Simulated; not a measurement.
Calculated with an electronic-structure code (gas phase, PBE0-D4/def2-TZVP geometries, no zero-point term in ΔE). CBS: MP2 limit from def2 TZ/QZ plus the TZ coupled-cluster correction, frozen cores. DFT in def2-TZVPP. B3LYP here is the variant with VWN-RPA as its local correlation; programs differ in this. HSE06 is defined as in plane-wave codes. One conformer a species, not always the lowest.

`CBC(C)C` + `CCO` → `CBOCC` + `CCC`  (ligand exchange at a B–C bond)

`CBC(C)C`:

```xyz
16

C    -2.014    0.801    0.257
B    -0.822   -0.038    0.805
C     0.404   -0.540   -0.031
C     0.546    0.024   -1.439
C     1.718   -0.445    0.747
H    -2.369    1.537    0.984
H    -1.850    1.288   -0.706
H    -2.858    0.104    0.132
H    -0.870   -0.399    1.955
H     0.171   -1.620   -0.118
H    -0.363   -0.112   -2.029
H     1.367   -0.455   -1.982
H     0.760    1.097   -1.412
H     1.635   -0.904    1.735
H     2.534   -0.937    0.210
H     2.011    0.599    0.893
```

`CCO`:

```xyz
9

C     0.532   -0.461   -0.582
C    -0.183    0.615    0.206
O    -1.366    0.150    0.823
H     1.413   -0.053   -1.085
H    -0.131   -0.889   -1.337
H     0.870   -1.269    0.073
H    -0.499    1.424   -0.458
H     0.497    1.056    0.949
H    -1.133   -0.574    1.411
```

`CBOCC`:

Z-matrix (Å, degrees):
```
C
B 1 1.561
H 1 1.091 2 113.4
H 1 1.096 2 110.2 3 -122.1
H 1 1.096 2 110.2 3 122.1
O 2 1.347 1 119.7 3 -0.2
H 2 1.208 1 121.9 3 179.8
C 6 1.418 2 122.3 1 179.2
C 8 1.509 6 110.3 2 -113.6
H 8 1.096 6 109.7 2 8.9
H 8 1.094 6 107.2 2 126.1
H 9 1.092 8 110.6 6 -56.8
H 9 1.092 8 110.8 6 63.4
H 9 1.093 8 110.2 6 -176.7
```

`CCC`:

```xyz
11

C    -0.085    0.888    0.925
C    -0.402   -0.415    0.210
C     0.382   -0.581   -1.081
H    -0.318    1.750    0.293
H     0.977    0.948    1.181
H    -0.656    0.990    1.851
H    -0.190   -1.258    0.877
H    -1.474   -0.462   -0.005
H     0.142   -1.522   -1.581
H     1.459   -0.570   -0.891
H     0.165    0.232   -1.779
```

Problem. Is it downhill or uphill in electronic energy at CCSD(T)/CBS, and by how much? (Best estimate.)

Solution. The calculation gave: Downhill: ΔE = -37.9 kcal/mol.

Problem. What do these levels give: revPBE-D4, r2SCAN-D4, HSE06-D4, CAM-B3LYP-D4, BLYP, B3LYP, HSE06, CAM-B3LYP, RPA@PBE/def2-TZVPP, HF/def2-SVP, SCS-MP2/def2-QZVPP, CCSD/CBS(def2)? (Best estimate.)

Solution. The program gave: revPBE-D4 -36.6, r2SCAN-D4 -38.5, HSE06-D4 -37.4, CAM-B3LYP-D4 -40.0, BLYP -40.9, B3LYP -40.5, HSE06 -38.0, CAM-B3LYP -40.6, RPA@PBE/def2-TZVPP -38.5, HF/def2-SVP -42.6, SCS-MP2/def2-QZVPP -38.7, CCSD/CBS(def2) -38.0 kcal/mol.

Largest T1 diagnostic among the species: 0.012.

The D4 term adds +1.2 kcal/mol with B3LYP and +0.7 kcal/mol with PBE0; it sums over pairs of atoms, weighted by their polarisabilities, and B3LYP, whose exchange is more repulsive, gets the larger term. Leaving LDA and LC-ωPBE aside and taking each functional with its dispersion term where it has one, the values, not all of them listed here, spread over 3.5 kcal/mol, from B2PLYP to revPBE-D4. In def2-TZVPP, CCSD(T) changes the Hartree–Fock value by +2.5 kcal/mol (the triples alone add +0.1 kcal/mol) and MP2 changes it by +2.6 kcal/mol.

Wall times of runs on species here (9 to 16 atoms): revPBE-D4/def2-TZVPP single point (4 runs), 1.8 to 9 s each on 2 to 4 threads; PBE0-D4/def2-TZVPP single point (4 runs), 2.2 to 16 s each on 2 to 4 threads; B3LYP-D4/def2-TZVPP single point (4 runs), 2.5 to 17 s each on 2 to 4 threads; CCSD(T)/def2-SVP single point (4 runs), 2 to 34 s each on 2 to 4 threads; PBE0-D4/def2-TZVP relaxation (4 runs), 12 s to 2.2 min each on 2 to 4 threads, plus one NVIDIA H100 GPU for one of the runs; PBE0-D4/def2-TZVP vibrational analysis (4 runs), 63 s to 5 min each on 2 to 4 threads, plus one NVIDIA H100 GPU for one of the runs. The processor wasn't recorded. Some GPUs were shared with other jobs. The program was a development build.
